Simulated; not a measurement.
# Nudged elastic band run: Cl3FH4NSTa

The input (input.yaml):

```yaml
crystal:
  periodic: [false, false, false]
  atoms:
    - { symbol: Ta, position_ang: [-0.18191, -0.492537, -0.1824] }
    - { symbol: "N", position_ang: [1.661422, 0.052858, -0.374562] }
    - { symbol: H, position_ang: [2.231667, 0.375267, 0.391993] }
    - { symbol: H, position_ang: [2.159738, 0.101678, -1.246115] }
    - { symbol: Cl, position_ang: [0.074616, -0.407545, 2.16384] }
    - { symbol: Cl, position_ang: [-0.292591, -0.740808, -2.524606] }
    - { symbol: Cl, position_ang: [-1.754428, 1.221503, -0.167506] }
    - { symbol: F, position_ang: [-0.61148, -2.303074, -0.022132] }
    - { symbol: S, position_ang: [3.055835, 2.452446, 2.180521] }
    - { symbol: H, position_ang: [2.151355, 3.319575, 1.719714] }
    - { symbol: H, position_ang: [2.251678, 1.969138, 3.129452] }
basis:
  gaussian: { orbitals: def2-SVP }
hamiltonian:
  xc: hf
neb:
  order_check: false
  images: 9
  f_tol: 0.03
  max_iterations: 60
  final_atoms:
    - { symbol: Ta, position_ang: [0.06589162, 0.56003628, 0.28945057] }
    - { symbol: "N", position_ang: [2.28223589, -0.25751332, 0.30730775] }
    - { symbol: H, position_ang: [2.43553208, -0.84507686, 1.11256584] }
    - { symbol: H, position_ang: [2.44613564, -0.81943763, -0.51417692] }
    - { symbol: Cl, position_ang: [0.17979306, 0.07713987, 2.60620336] }
    - { symbol: Cl, position_ang: [0.57879242, 1.03731314, -1.95857327] }
    - { symbol: Cl, position_ang: [-2.18691551, 1.03996676, 0.22111225] }
    - { symbol: F, position_ang: [-0.08450668, -1.28545395, -0.1105051] }
    - { symbol: S, position_ang: [1.08281106, 2.75428584, 0.72989727] }
    - { symbol: H, position_ang: [0.97506801, 2.8094855, 2.05886796] }
    - { symbol: H, position_ang: [2.97106442, 0.47775537, 0.32604929] }
  initial_path:
    images:
      - { positions_ang: [[-0.18191, -0.492537, -0.1824], [1.661422, 0.052858, -0.374562], [2.231667, 0.375267, 0.391993], [2.159738, 0.101678, -1.246115], [0.074616, -0.407545, 2.16384], [-0.292591, -0.740808, -2.524606], [-1.754428, 1.221503, -0.167506], [-0.61148, -2.303074, -0.022132], [3.055835, 2.452446, 2.180521], [2.151355, 3.319575, 1.719714], [2.251678, 1.969138, 3.129452]] }
      - { positions_ang: [[-0.14471174, -0.42056174, -0.10623573], [1.82430391, 0.06131681, -0.33443735], [2.41675923, 0.24369764, 0.42256156], [2.29546673, 0.19516073, -1.20688499], [0.128949, -0.30009259, 2.25716997], [-0.30169649, -0.67165408, -2.46641424], [-1.69093541, 1.35185578, -0.09704949], [-0.64328481, -2.21750948, 0.08137501], [2.61512088, 2.41685683, 2.0144156], [2.01484203, 3.05821763, 1.89164296], [2.23108868, 1.83121348, 2.61205568]] }
      - { positions_ang: [[-0.10751349, -0.34858647, -0.03007146], [1.98718582, 0.06977562, -0.29431269], [2.60185146, 0.11212828, 0.45313012], [2.43119546, 0.28864346, -1.16765497], [0.183282, -0.19264019, 2.35049995], [-0.31080197, -0.60250016, -2.40822247], [-1.62744281, 1.48220855, -0.02659298], [-0.67508963, -2.13194495, 0.18488202], [2.17440676, 2.38126765, 1.8483102], [1.87832906, 2.79686025, 2.06357193], [2.21049935, 1.69328896, 2.09465935]] }
      - { positions_ang: [[-0.07031523, -0.27661121, 0.04609281], [2.15006772, 0.07823442, -0.25418804], [2.78694369, -0.01944108, 0.48369868], [2.56692419, 0.38212619, -1.12842496], [0.237615, -0.08518778, 2.44382992], [-0.31990746, -0.53334624, -2.35003071], [-1.56395022, 1.61256133, 0.04386354], [-0.70689444, -2.04638043, 0.28838903], [1.73369264, 2.34567848, 1.68220481], [1.74181609, 2.53550288, 2.23550089], [2.18991003, 1.55536443, 1.57726303]] }
      - { positions_ang: [[-0.03311698, -0.20463594, 0.12225708], [2.31294963, 0.08669323, -0.21406338], [2.97203591, -0.15101044, 0.51426724], [2.70265293, 0.47560892, -1.08919494], [0.29194799, 0.02226463, 2.53715989], [-0.32901295, -0.46419232, -2.29183894], [-1.50045762, 1.7429141, 0.11432005], [-0.73869926, -1.96081591, 0.39189604], [1.29297851, 2.31008931, 1.51609941], [1.60530312, 2.27414551, 2.40742986], [2.16932071, 1.41743991, 1.0598667]] }
      - { positions_ang: [[0.00408128, -0.13266068, 0.19842134], [2.47583154, 0.09515204, -0.17393873], [3.15712814, -0.28257981, 0.54483581], [2.83838166, 0.56909165, -1.04996493], [0.34628099, 0.12971704, 2.63048987], [-0.33811843, -0.39503839, -2.23364718], [-1.43696503, 1.87326688, 0.18477656], [-0.77050407, -1.87525138, 0.49540305], [0.85226439, 2.27450014, 1.34999401], [1.46879015, 2.01278813, 2.57935882], [2.14873138, 1.27951539, 0.54247038]] }
      - { positions_ang: [[0.01644335, 0.00587871, 0.21662719], [2.43711241, 0.02461897, -0.07768943], [3.01280893, -0.39507922, 0.65838181], [2.75993245, 0.29138579, -0.94280733], [0.31298341, 0.1192016, 2.62563256], [-0.15473626, -0.10856809, -2.17863239], [-1.58695513, 1.70660685, 0.1920437], [-0.63330459, -1.7572919, 0.37422142], [0.89837373, 2.37045728, 1.22597466], [1.37004572, 2.17212761, 2.47526065], [2.31319799, 1.11916339, 0.49918616]] }
      - { positions_ang: [[0.02880542, 0.1444181, 0.23483303], [2.39839328, -0.0459141, 0.01855986], [2.86848972, -0.50757863, 0.77192782], [2.68148325, 0.01367994, -0.83564972], [0.27968582, 0.10868617, 2.62077526], [0.02864591, 0.17790222, -2.12361761], [-1.73694522, 1.53994683, 0.19931083], [-0.49610512, -1.63933241, 0.25303979], [0.94448306, 2.46641442, 1.10195531], [1.27130129, 2.33146708, 2.37116248], [2.4776646, 0.95881138, 0.45590194]] }
      - { positions_ang: [[0.04116748, 0.2829575, 0.25303888], [2.35967415, -0.11644718, 0.11480916], [2.7241705, -0.62007804, 0.88547383], [2.60303405, -0.26402592, -0.72849212], [0.24638823, 0.09817073, 2.61591796], [0.21202808, 0.46437253, -2.06860283], [-1.88693532, 1.3732868, 0.20657797], [-0.35890564, -1.52137292, 0.13185816], [0.9905924, 2.56237156, 0.97793596], [1.17255687, 2.49080655, 2.2670643], [2.64213121, 0.79845938, 0.41261773]] }
      - { positions_ang: [[0.05352955, 0.42149689, 0.27124472], [2.32095502, -0.18698025, 0.21105846], [2.57985129, -0.73257745, 0.99901983], [2.52458485, -0.54173178, -0.62133452], [0.21309064, 0.0876553, 2.61106066], [0.39541025, 0.75084284, -2.01358805], [-2.03692542, 1.20662678, 0.21384511], [-0.22170616, -1.40341344, 0.01067653], [1.03670173, 2.6583287, 0.85391661], [1.07381244, 2.65014602, 2.16296613], [2.80659781, 0.63810738, 0.36933351]] }
      - { positions_ang: [[0.06589162, 0.56003628, 0.28945057], [2.28223589, -0.25751332, 0.30730775], [2.43553208, -0.84507686, 1.11256584], [2.44613564, -0.81943763, -0.51417692], [0.17979306, 0.07713987, 2.60620336], [0.57879242, 1.03731314, -1.95857327], [-2.18691551, 1.03996676, 0.22111225], [-0.08450668, -1.28545395, -0.1105051], [1.08281106, 2.75428584, 0.72989727], [0.97506801, 2.8094855, 2.05886796], [2.97106442, 0.47775537, 0.32604929]] }
```

Launched with:

```bash
$ dft run input.yaml --threads 4 --pin off --max-ram 5120MiB --backend cpu --events-out ev --progress --plain --runs-dir out
```

Output, in part (warnings, iteration lines):

```
WARN: NEB end point (image 0): max|allowed force component| = 1.037e-1 eV/Å (the criterion of neb.relax_end_points is 1.000e-2). That is over neb.f_tol: it is no minimum, so the barrier can be far off. Relax it first
NEB end point (image 10): max|allowed force component| = 2.311e-2 eV/Å (the criterion of neb.relax_end_points is 1.000e-2)
NEB iter   1: max|band force component| = 1.999e2 eV/Å  barrier→ = 69.1275 eV  barrier← = 69.8495 eV  Δτ_max = 0.2000 Å  (537 SCF iters)
NEB iter   2: max|band force component| = 7.278e1 eV/Å  barrier→ = 31.0148 eV  barrier← = 31.7368 eV  Δτ_max = 0.2000 Å  (410 SCF iters)
NEB iter   3: max|band force component| = 4.476e1 eV/Å  barrier→ = 14.6439 eV  barrier← = 15.3659 eV  Δτ_max = 0.2000 Å  (389 SCF iters)
NEB iter   4: max|band force component| = 2.144e1 eV/Å  barrier→ = 6.4416 eV  barrier← = 7.1636 eV  Δτ_max = 0.2000 Å  (373 SCF iters)
NEB iter   5: max|band force component| = 1.339e1 eV/Å  barrier→ = 3.8399 eV  barrier← = 4.5619 eV  Δτ_max = 0.2000 Å  (366 SCF iters)
NEB iter   6: max|band force component| = 7.406e0 eV/Å  barrier→ = 2.4268 eV  barrier← = 3.1488 eV  Δτ_max = 0.2000 Å  (363 SCF iters)
NEB iter   7: max|band force component| = 6.441e0 eV/Å  barrier→ = 2.4096 eV  barrier← = 3.1315 eV  Δτ_max = 0.1005 Å  (380 SCF iters)
NEB iter   8: max|band force component| = 3.866e0 eV/Å  barrier→ = 2.3868 eV  barrier← = 3.1088 eV  Δτ_max = 0.1025 Å  (377 SCF iters)
NEB iter   9: max|band force component| = 2.261e0 eV/Å  barrier→ = 2.2631 eV  barrier← = 2.9850 eV  Δτ_max = 0.1045 Å  (370 SCF iters)
NEB iter  10: max|band force component| = 1.236e0 eV/Å  barrier→ = 2.1598 eV  barrier← = 2.8817 eV  Δτ_max = 0.2000 Å  (368 SCF iters)
NEB iter  11: max|band force component| = 1.745e0 eV/Å  barrier→ = 2.0174 eV  barrier← = 2.7393 eV  Δτ_max = 0.1004 Å  (370 SCF iters)
NEB iter  12: max|band force component| = 1.720e0 eV/Å  barrier→ = 1.8914 eV  barrier← = 2.6133 eV  Δτ_max = 0.1018 Å  (369 SCF iters)
NEB iter  13: max|band force component| = 2.308e0 eV/Å  barrier→ = 1.4677 eV  barrier← = 2.1897 eV  Δτ_max = 0.0502 Å  (379 SCF iters)
NEB iter  14: max|band force component| = 2.315e0 eV/Å  barrier→ = 1.4009 eV  barrier← = 2.1229 eV  Δτ_max = 0.0994 Å  (375 SCF iters)
NEB iter  15: max|band force component| = 1.885e0 eV/Å  barrier→ = 1.3551 eV  barrier← = 2.0770 eV  Δτ_max = 0.1002 Å  (373 SCF iters)
NEB iter  16: max|band force component| = 1.248e0 eV/Å  barrier→ = 1.4912 eV  barrier← = 2.2132 eV  Δτ_max = 0.1997 Å  (378 SCF iters)
NEB iter  17: max|band force component| = 5.444e-1 eV/Å  barrier→ = 1.7845 eV  barrier← = 2.5065 eV  Δτ_max = 0.1515 Å  (365 SCF iters)
NEB iter  18: max|band force component| = 6.530e-1 eV/Å  barrier→ = 1.8642 eV  barrier← = 2.5862 eV  Δτ_max = 0.0772 Å  (372 SCF iters)
NEB iter  19: max|band force component| = 8.503e-1 eV/Å  barrier→ = 1.8335 eV  barrier← = 2.5555 eV  Δτ_max = 0.0384 Å  (379 SCF iters)
NEB iter  20: max|band force component| = 1.238e0 eV/Å  barrier→ = 1.7476 eV  barrier← = 2.4696 eV  Δτ_max = 0.0192 Å  (381 SCF iters)
NEB iter  21: max|band force component| = 1.403e0 eV/Å  barrier→ = 1.6832 eV  barrier← = 2.4052 eV  Δτ_max = 0.0192 Å  (381 SCF iters)
NEB iter  22: max|band force component| = 1.487e0 eV/Å  barrier→ = 1.6200 eV  barrier← = 2.3419 eV  Δτ_max = 0.0384 Å  (385 SCF iters)
NEB iter  23: max|band force component| = 1.731e0 eV/Å  barrier→ = 1.4964 eV  barrier← = 2.2183 eV  Δτ_max = 0.0774 Å  (377 SCF iters)
NEB iter  24: max|band force component| = 1.973e0 eV/Å  barrier→ = 1.2893 eV  barrier← = 2.0113 eV  Δτ_max = 0.0767 Å  (373 SCF iters)
NEB iter  25: max|band force component| = 1.938e0 eV/Å  barrier→ = 1.0507 eV  barrier← = 1.7727 eV  Δτ_max = 0.0770 Å  (375 SCF iters)
NEB iter  26: max|band force component| = 1.530e0 eV/Å  barrier→ = 0.8455 eV  barrier← = 1.5675 eV  Δτ_max = 0.1543 Å  (375 SCF iters)
NEB iter  27: max|band force component| = 7.172e-1 eV/Å  barrier→ = 0.9267 eV  barrier← = 1.6487 eV  Δτ_max = 0.1755 Å  (366 SCF iters)
NEB iter  28: max|band force component| = 1.162e0 eV/Å  barrier→ = 1.1253 eV  barrier← = 1.8472 eV  CI = image 8  Δτ_max = 0.1963 Å  (373 SCF iters)
NEB iter  29: max|band force component| = 1.208e0 eV/Å  barrier→ = 1.2245 eV  barrier← = 1.9465 eV  CI = image 8  Δτ_max = 0.2000 Å  (381 SCF iters)
NEB iter  30: max|band force component| = 1.582e0 eV/Å  barrier→ = 0.9582 eV  barrier← = 1.6801 eV  CI = image 8  Δτ_max = 0.2000 Å  (375 SCF iters)
NEB iter  31: max|band force component| = 1.162e0 eV/Å  barrier→ = 1.3566 eV  barrier← = 2.0786 eV  CI = image 8  Δτ_max = 0.2000 Å  (365 SCF iters)
NEB iter  32: max|band force component| = 2.214e0 eV/Å  barrier→ = 1.5853 eV  barrier← = 2.3073 eV  CI = image 8  Δτ_max = 0.0993 Å  (373 SCF iters)
NEB iter  33: max|band force component| = 1.393e0 eV/Å  barrier→ = 1.3458 eV  barrier← = 2.0678 eV  CI = image 8  Δτ_max = 0.1332 Å  (369 SCF iters)
NEB iter  34: max|band force component| = 5.492e-1 eV/Å  barrier→ = 1.2013 eV  barrier← = 1.9233 eV  CI = image 8  Δτ_max = 0.1094 Å  (377 SCF iters)
NEB iter  35: max|band force component| = 3.665e-1 eV/Å  barrier→ = 1.1774 eV  barrier← = 1.8994 eV  CI = image 8  Δτ_max = 0.1849 Å  (373 SCF iters)
NEB iter  36: max|band force component| = 2.964e-1 eV/Å  barrier→ = 1.1645 eV  barrier← = 1.8865 eV  CI = image 8  Δτ_max = 0.1220 Å  (372 SCF iters)
NEB iter  37: max|band force component| = 2.679e-1 eV/Å  barrier→ = 1.1594 eV  barrier← = 1.8814 eV  CI = image 8  Δτ_max = 0.1977 Å  (371 SCF iters)
NEB iter  38: max|band force component| = 3.328e-1 eV/Å  barrier→ = 1.1557 eV  barrier← = 1.8776 eV  CI = image 8  Δτ_max = 0.1003 Å  (374 SCF iters)
NEB iter  39: max|band force component| = 2.033e-1 eV/Å  barrier→ = 1.1537 eV  barrier← = 1.8757 eV  CI = image 8  Δτ_max = 0.1007 Å  (375 SCF iters)
NEB iter  40: max|band force component| = 1.801e-1 eV/Å  barrier→ = 1.1526 eV  barrier← = 1.8746 eV  CI = image 8  Δτ_max = 0.1001 Å  (372 SCF iters)
NEB iter  41: max|band force component| = 1.073e-1 eV/Å  barrier→ = 1.1524 eV  barrier← = 1.8744 eV  CI = image 8  Δτ_max = 0.1006 Å  (375 SCF iters)
NEB iter  42: max|band force component| = 1.095e-1 eV/Å  barrier→ = 1.1522 eV  barrier← = 1.8741 eV  CI = image 8  Δτ_max = 0.0505 Å  (360 SCF iters)
NEB iter  43: max|band force component| = 9.745e-2 eV/Å  barrier→ = 1.1520 eV  barrier← = 1.8739 eV  CI = image 8  Δτ_max = 0.0501 Å  (369 SCF iters)
NEB iter  44: max|band force component| = 1.068e-1 eV/Å  barrier→ = 1.1519 eV  barrier← = 1.8738 eV  CI = image 8  Δτ_max = 0.0250 Å  (366 SCF iters)
NEB iter  45: max|band force component| = 9.911e-2 eV/Å  barrier→ = 1.1518 eV  barrier← = 1.8738 eV  CI = image 8  Δτ_max = 0.0250 Å  (353 SCF iters)
NEB iter  46: max|band force component| = 7.914e-2 eV/Å  barrier→ = 1.1518 eV  barrier← = 1.8738 eV  CI = image 8  Δτ_max = 0.0250 Å  (360 SCF iters)
NEB iter  47: max|band force component| = 7.090e-2 eV/Å  barrier→ = 1.1518 eV  barrier← = 1.8738 eV  CI = image 8  Δτ_max = 0.0250 Å  (356 SCF iters)
NEB iter  48: max|band force component| = 6.170e-2 eV/Å  barrier→ = 1.1518 eV  barrier← = 1.8738 eV  CI = image 8  Δτ_max = 0.0250 Å  (344 SCF iters)
NEB iter  49: max|band force component| = 2.022e-1 eV/Å  barrier→ = 1.1518 eV  barrier← = 1.8738 eV  CI = image 8  Δτ_max = 0.0125 Å  (353 SCF iters)
NEB iter  50: max|band force component| = 6.596e-2 eV/Å  barrier→ = 1.1518 eV  barrier← = 1.8738 eV  CI = image 8  Δτ_max = 0.0250 Å  (349 SCF iters)
NEB iter  51: max|band force component| = 3.226e-2 eV/Å  barrier→ = 1.1518 eV  barrier← = 1.8738 eV  CI = image 8  Δτ_max = 0.0502 Å  (348 SCF iters)
NEB iter  52: max|band force component| = 2.010e-1 eV/Å  barrier→ = 1.1518 eV  barrier← = 1.8738 eV  CI = image 8  Δτ_max = 0.0250 Å  (342 SCF iters)
NEB iter  53: max|band force component| = 5.912e-2 eV/Å  barrier→ = 1.1518 eV  barrier← = 1.8738 eV  CI = image 8  Δτ_max = 0.0500 Å  (343 SCF iters)
NEB iter  54: max|band force component| = 1.619e-1 eV/Å  barrier→ = 1.1518 eV  barrier← = 1.8738 eV  CI = image 8  Δτ_max = 0.0251 Å  (329 SCF iters)
NEB iter  55: max|band force component| = 4.003e-1 eV/Å  barrier→ = 1.1518 eV  barrier← = 1.8738 eV  CI = image 8  Δτ_max = 0.0125 Å  (339 SCF iters)
NEB iter  56: max|band force component| = 1.285e-1 eV/Å  barrier→ = 1.1518 eV  barrier← = 1.8738 eV  CI = image 8  Δτ_max = 0.0250 Å  (329 SCF iters)
NEB iter  57: max|band force component| = 5.369e-2 eV/Å  barrier→ = 1.1518 eV  barrier← = 1.8738 eV  CI = image 8  Δτ_max = 0.0500 Å  (344 SCF iters)
NEB iter  58: max|band force component| = 5.352e-2 eV/Å  barrier→ = 1.1518 eV  barrier← = 1.8738 eV  CI = image 8  Δτ_max = 0.0501 Å  (328 SCF iters)
NEB iter  59: max|band force component| = 1.014e-1 eV/Å  barrier→ = 1.1518 eV  barrier← = 1.8738 eV  CI = image 8  Δτ_max = 0.0250 Å  (339 SCF iters)
NEB iter  60: max|band force component| = 1.207e-1 eV/Å  barrier→ = 1.1518 eV  barrier← = 1.8738 eV  CI = image 8  Δτ_max = 0.0125 Å  (336 SCF iters)
Error: NEB band did not converge after 60 iterations: max|band force component| = 1.21e-1 eV/Å (threshold 3.0e-2); raise `neb.max_iterations` in a new run, which can start from the last band evaluated (`neb.initial_path`, with `crystal.atoms` and `neb.final_atoms` set to its first and last images), …
```

It did not converge within its limit. The band didn't meet its force threshold, so its energies are provisional: the largest band force was still 0.12 eV/Å, and over the last iterations the top stayed at 1.15 eV. The end points aren't both relaxed to the band's threshold either. The orbitals stay closed-shell, which can raise the energy where a bond breaks towards radicals; this wasn't checked here.

Final band (atoms are numbered from 1 in the order of the input):

```tsv
image	path coordinate (Å)	energy (eV)	S9–H11 (Å)	Ta1–S9 (Å)	N2–H11 (Å)
0	0.00	0.00	1.33	4.97	4.04
1	1.19	0.01	1.33	5.04	4.38
2	2.38	0.05	1.33	4.95	4.65
3	3.57	0.07	1.33	4.85	4.66
4	4.75	0.08	1.33	4.68	4.17
5	5.94	0.16	1.33	3.91	3.65
6	7.13	0.12	1.34	2.98	3.28
7	8.31	0.16	1.33	2.96	2.83
8	9.50	1.15	1.55	2.77	1.44
9	10.36	-0.47	2.40	2.52	1.01
10	11.21	-0.72	2.99	2.46	1.01
```

Run time: 21 min on 4 threads of Arm Neoverse V1, with other jobs on the host, peak memory 0.56 GiB.
